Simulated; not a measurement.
`CC[BH][AlH2]` + H₂O → `OC[BH][AlH2]` + CH₄ at 600 K and 1 bar (formal hydrolysis of a C–C bond).

Gas-phase electronic energies from the program, PBE0-D4/def2-TZVP geometries. CCSD(T)/CBS adds triple-zeta CCSD(T) − MP2 to the extrapolated MP2 energy (def2 sets, frozen cores). This one scheme is used for every species. One conformer a species, not always the lowest.

```csv
species,CCSD(T)/CBS energy (Eh),H − E (kJ/mol),S (J/(mol·K))
`CC[BH][AlH2]`,-347.67736,299.1,447.0
H₂O,-76.37941,76.8,212.8
`OC[BH][AlH2]`,-383.57585,233.5,428.7
CH₄,-40.46206,140.4,215.7
```

H − E and S are ideal-gas, rigid-rotor, harmonic terms from PBE0-D4/def2-TZVP, for one conformer and one mirror image of each species. 1 Eh = 2625.50 kJ/mol, R = 8.31446 J/(mol·K).

Q: By hand: ΔE, ΔH, ΔS and ΔG.

A: ΔE = (-383.57585) + (-40.46206) − (-347.67736) − (-76.37941) = 0.01886 Eh = 49.5 kJ/mol. Δ(H − E) = 233.5 + 140.4 − 299.1 − 76.8 = -2.0, so ΔH = 47.5 kJ/mol. ΔS = 428.7 + 215.7 − 447.0 − 212.8 = -15.4 J/(mol·K). ΔG = 47.5 − 600 × (-15.4)/1000 = 56.7 kJ/mol.

Q: By hand: the equilibrium constant, and the temperature at which ΔG would vanish if ΔH and ΔS stayed fixed.

A: log₁₀ K = −ΔG/(RT ln 10) = -4.9. ΔH and −TΔS have one sign here, so there is no such temperature.

ΔH outweighs TΔS. A doubt of 5 kJ/mol in ΔE shifts log₁₀ K by 0.4 here. Other conformers and mirror images would add mixing entropy, several J/(mol·K) or more a flexible species. Modes under 60 cm⁻¹, often nearly free rotors, make the harmonic entropy too high. These are equilibria of isolated gas molecules and say nothing of rates. Largest T1 diagnostic: 0.011 (customary marks: 0.02 for closed shells, 0.045 for open ones).

Wall-clock times of runs on species here (3 to 12 atoms): PBE0-D4/def2-TZVP relaxation (4 runs), 0.8 s to 2.3 min each; PBE0-D4/def2-TZVP vibrational analysis (4 runs), 0.8 s to 3.8 min each. They ran on 2 threads of Arm Neoverse V1 or Arm Neoverse V2 (where recorded). Some hosts were shared, and the program was a development build.
